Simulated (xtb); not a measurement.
The aim was the harmonic frequencies and thermochemistry of HFSi, triplet (the spin is typed, not shown lowest), with xtb at the GFN2-xTB level.

xtb was given this input:
```
$ xtb mol.xyz --gfn 2 --chrg 0 --uhf 2 --hess --json

# file mol.xyz
3

Si    -0.42277995    -0.31317433     0.37715664
H     -0.92665142    -1.29911513    -0.48031564
F      0.51185024     0.69065130    -0.58321749
```

Output, abridged:

```
   ID    Z sym.   atoms
    1   14 Si     1
    2    1 H      2
    3    9 F      3

           -------------------------------------------------
          |                Calculation Setup                |
           -------------------------------------------------

           -------------------------------------------------
          |                 G F N 2 - x T B                 |
           -------------------------------------------------

          ...................................................
          :                      SETUP                      :
          :.................................................:
          :  # basis functions                  15          :
          :  # atomic orbitals                  14          :
          :  # shells                            6          :
          :  # electrons                        12          :
          :  max. iterations                   250          :
          :  Hamiltonian                  GFN2-xTB          :
          :  restarted?                      false          :
          :  GBSA solvation                  false          :
          :  PC potential                    false          :
          :  electronic temp.          300.0000000     K    :
          :  accuracy                    1.0000000          :
          :  -> integral cutoff          0.2500000E+02      :
          :  -> integral neglect         0.1000000E-07      :
          :  -> SCF convergence          0.1000000E-05 Eh   :
          :  -> wf. convergence          0.1000000E-03 e    :
          :  Broyden damping             0.4000000          :
          :  net charge                          0          :
          :  unpaired electrons                  2          :
          ...................................................

 iter      E             dE          RMSdq      gap      omega  full diag
   1     -6.9036288 -0.690363E+01  0.411E+00    2.15       0.0  T
   2     -6.9054791 -0.185030E-02  0.279E+00    2.19       1.0  T
   3     -6.9056488 -0.169734E-03  0.641E-01    2.28       1.0  T
   4     -6.9056889 -0.400502E-04  0.299E-01    2.31       1.0  T
   5     -6.9056904 -0.155565E-05  0.626E-02    2.31       1.0  T
   6     -6.9056910 -0.599679E-06  0.257E-02    2.32       2.2  T
   7     -6.9056911 -0.106459E-06  0.593E-03    2.32       9.7  T
   8     -6.9056911 -0.679752E-09  0.909E-04    2.32      63.5  T
   9     -6.9056911 -0.157370E-09  0.692E-04    2.32      83.4  T

[...]
         :: total energy              -6.883780027588 Eh    ::
[...]
          :  imag. cutoff                  -20.0000000 cm⁻¹ :
          :.................................................:

    mode    ω/cm⁻¹     T·S(HO)/kcal·mol⁻¹    T·S(FR)/kcal·mol⁻¹   T·S(vib)
   ------------------------------------------------------------------------
   ------------------------------------------------------------------------

   temp. (K)  partition function   enthalpy   heat capacity  entropy
                                   cal/mol     cal/K/mol   cal/K/mol   J/K/mol
 298.15  VIB   1.16                  236.594      2.234      1.092
         ROT  0.339E+04              888.752      2.981     19.137
         INT  0.394E+04             1125.346      5.215     20.229
         TR   0.323E+27             1481.254      4.968     37.519
         TOT                        2606.6000    10.1833    57.7477   241.6163

       T/K    H(0)-H(T)+PV         H(T)/Eh          T*S/Eh         G(T)/Eh
   ------------------------------------------------------------------------
    298.15    0.415388E-02    0.130539E-01    0.274378E-01   -0.143839E-01
   ------------------------------------------------------------------------

         :::::::::::::::::::::::::::::::::::::::::::::::::::::
         ::                  THERMODYNAMIC                  ::
         :::::::::::::::::::::::::::::::::::::::::::::::::::::
         :: total free energy          -6.898163906895 Eh   ::
         ::.................................................::
         :: total energy               -6.883780027776 Eh   ::
         :: zero point energy           0.008900029150 Eh   ::
         :: G(RRHO) w/o ZPVE           -0.023283908268 Eh   ::
         :: G(RRHO) contrib.           -0.014383879118 Eh   ::
         :::::::::::::::::::::::::::::::::::::::::::::::::::::

           -------------------------------------------------
          | TOTAL ENERGY               -6.883780027776 Eh   |
          | TOTAL ENTHALPY             -6.870726117081 Eh   |
          | TOTAL FREE ENERGY          -6.898163906895 Eh   |
          | GRADIENT NORM               0.033484396066 Eh/α |
          | HOMO-LUMO GAP               2.317975573570 eV   |
           -------------------------------------------------
########################################################################
[WARNING] Runtime exception occurred
-1- hessian_numhess: Hessian on incompletely optimized geometry!
########################################################################

normal termination of xtb
```

Problem. Read the input and the log, find the mistake and give the fix.

Solution. --hess was run on a geometry that wasn't optimised: the atoms had been displaced at random from a GFN2-xTB geometry by about 0.06 Å a coordinate. The run ends without an error, but with the wrong result: -6.88378 Eh against -6.88493 Eh for the correct input (0.72 kcal/mol). Signs: gap 2.32 eV in place of 2.44 eV; gradient norm 0.033 Eh/bohr in place of 0.000 Eh/bohr. Mend: use --ohess.
```diff
-$ xtb mol.xyz --gfn 2 --chrg 0 --uhf 2 --hess --json
+$ xtb mol.xyz --gfn 2 --chrg 0 --uhf 2 --ohess --json
```
